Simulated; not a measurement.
A nudged elastic band was laid between two geometries of CH8BFOSi2 (14 atoms, charge 0, multiplicity 1).

The calculation used an electronic-structure code, RKS B3LYP-D4/def2-SVP.

- movable images: 5
- climbing image: yes
- spring: 5.0 eV/Å²
- optimiser: quadratic models (default)
- start path: IDPP
- force threshold: 0.05 eV/Å
- iteration limit: 60
- end points: relaxed

Image 0:

```xyz
14
Properties=species:S:1:pos:R:3
F -2.999 0.696 1.676
B -1.681 0.632 1.554
O -1.186 0.170 0.393
C 0.229 0.048 0.130
Si 0.622 -1.800 -0.139
Si 0.660 1.195 -1.332
H -0.976 0.985 2.471
H 0.811 0.390 1.009
H -0.115 -2.308 -1.329
H 2.090 -1.953 -0.356
H 0.208 -2.565 1.071
H 2.127 1.116 -1.590
H 0.285 2.595 -0.980
H -0.086 0.769 -2.548
```

Image 6:

```xyz
14
Properties=species:S:1:pos:R:3
F -2.232 1.317 2.361
B -1.055 0.876 1.938
O -0.968 0.460 0.663
C 0.251 -0.046 0.079
Si -0.045 -1.862 -0.424
Si 0.757 1.123 -1.342
H -0.114 0.860 2.696
H 1.066 -0.035 0.829
H -1.116 -1.936 -1.457
H 1.222 -2.423 -0.977
H -0.458 -2.638 0.780
H 0.941 2.499 -0.797
H -0.301 1.137 -2.389
H 2.039 0.638 -1.931
```

Question: What changes between the two ends?

Answer: No bond is made or broken. The dihedral Si5–C4–Si6–H13 goes from 179 to 59°. The two ends are copies of one structure, up to a mirror image or an exchange of like atoms.

Question: What energy profile does the band end with?

Answer: The run converged. The highest image is number 3 of 0 to 6, 0.096 eV above the ends, which have the same energy within 2 meV. A vibrational analysis at the climbing image gives one clearly imaginary mode, 144i cm⁻¹: a first-order saddle point.

```
image  path coordinate (Å)  energy (eV)  dihedral Si5–C4–Si6–H13 (°)
    0                 0.00        0.000                          179
    1                 0.80        0.023                          160
    2                 1.60        0.070                          140
    3                 2.40        0.096                          119
    4                 3.19        0.073                           99
    5                 3.98        0.025                           79
    6                 4.77        0.000                           59
```

Question: What is the geometry of the highest image?

Answer: 
```xyz
14
Properties=species:S:1:pos:R:3
F -2.390 1.167 2.310
B -1.172 0.824 1.913
O -1.030 0.385 0.652
C 0.239 -0.017 0.095
Si 0.109 -1.860 -0.380
Si 0.708 1.144 -1.366
H -0.244 0.920 2.681
H 1.030 0.072 0.864
H -0.931 -2.042 -1.430
H 1.432 -2.312 -0.902
H -0.255 -2.651 0.830
H 1.981 1.858 -1.060
H -0.389 2.129 -1.563
H 0.901 0.354 -2.617
```

Question: What are the harmonic wavenumbers there?

Answer: 144i, 44, 117, 149, 156, 179, 290, 319, 439, 562, 579, 589, 680, 774, 818, 910, 928, 939, 944, 947, 949, 960, 991, 1081, 1110, 1232, 1309, 1470, 2216, 2221, 2223, 2230, 2242, 2248, 2589, 3010 cm⁻¹.

The run took 2.7 min on 2 threads of Arm Neoverse V1, on a shared host, peak memory 0.34 GiB.
